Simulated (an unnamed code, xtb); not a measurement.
Two isomers of C3H2FN3

Structure a is `Fc1ccnnn1`, a singlet and structure b is `Fc1cncnn1`, a singlet. Both are isolated molecules in the gas phase, relaxed with r2SCAN-D4/def2-SVP.

a (Å):

```
atom    x (Å)    y (Å)   z (Å)
   C  -0.6413   0.1427  1.2064
   C   0.4422  -0.6968  0.9738
   C   1.6670  -0.0673  1.1491
   F  -1.8744  -0.3133  1.0793
   N   1.7703   1.2226  1.5071
   N   0.6852   1.9383  1.7052
   N  -0.5210   1.4086  1.5577
   H   0.3276  -1.7438  0.6833
   H   2.6150  -0.5964  1.0026
```

b (Å):

```xyz
9

C    -0.6188   -0.1044    1.5141
C     0.3978   -0.8975    0.9597
C     1.6752    0.9578    1.0263
F    -1.8029   -0.6354    1.7706
N     1.5735   -0.3430    0.7125
N     0.7205    1.7242    1.5526
N    -0.4619    1.1679    1.8017
H     0.2382   -1.9588    0.7294
H     2.6335    1.4535    0.8365
```

Runs give these differences E(b) − E(a): GFN2-xTB −49.8 kJ/mol; HF/STO-3G −53.7 kJ/mol (at GFN2-xTB geometries); r2SCAN-D4/def2-SVP//GFN2-xTB −65.5 kJ/mol.

Task: Estimate E(b) − E(a) at the level CCSD(T)/def2-SVP + ΔMP2/def2-TZVPP.

Result: Calculated at CCSD(T)/def2-SVP + ΔMP2/def2-TZVPP: E(b) − E(a) = −60.5 kJ/mol, so structure b lies lower.

The same difference at several levels:

| level | geometry | E(b) − E(a) (kJ/mol) | departure from the last row (kJ/mol) | job, with rough time for the two |
| --- | --- | --- | --- | --- |
| GFN2-xTB | GFN2-xTB | −49.8 | +10.6 | optimisation |
| HF/STO-3G | GFN2-xTB | −53.7 | +6.8 | single point, 0.4 s |
| r2SCAN-D4/def2-SVP//GFN2-xTB | GFN2-xTB | −65.5 | −5.0 | single point, 4.3 s |
| r2SCAN-D4/def2-SVP | r2SCAN-D4/def2-SVP | −62.4 | −1.9 | optimisation, 36 s |
| HF/def2-SVP | r2SCAN-D4/def2-SVP | −76.8 | −16.3 | part of the CCSD(T) run |
| MP2/def2-SVP | r2SCAN-D4/def2-SVP | −67.3 | −6.8 | part of the CCSD(T) run |
| CCSD(T)/def2-SVP | r2SCAN-D4/def2-SVP | −65.1 | −4.6 | single point |
| CCSD(T)/def2-SVP + ΔMP2/def2-TZVPP | r2SCAN-D4/def2-SVP | −60.5 |  | single point, 51 s |

As drawn, b has 2 C∷N in place of 1 C∷C, 1 N∷N (∷ is an aromatic bond).

The levels shown agree on the order. The largest departure from CCSD(T)/def2-SVP + ΔMP2/def2-TZVPP is that of HF/def2-SVP, 16.3 kJ/mol. The last row adds to CCSD(T) the change of the MP2 difference between the two basis sets, here +4.6 kJ/mol.

With harmonic frequencies from r2SCAN-D4/def2-SVP (ideal gas, rigid rotor, one conformer each, 298.15 K, 1 atm): the zero-point term adds +2.0 kJ/mol; ΔH is −58.6 and ΔG −58.3 kJ/mol.

The correlated steps freeze 7 core orbitals. Programs: unnamed code, xtb 6.7.1; the last row on 2 threads of Arm Neoverse V1 on a shared host.
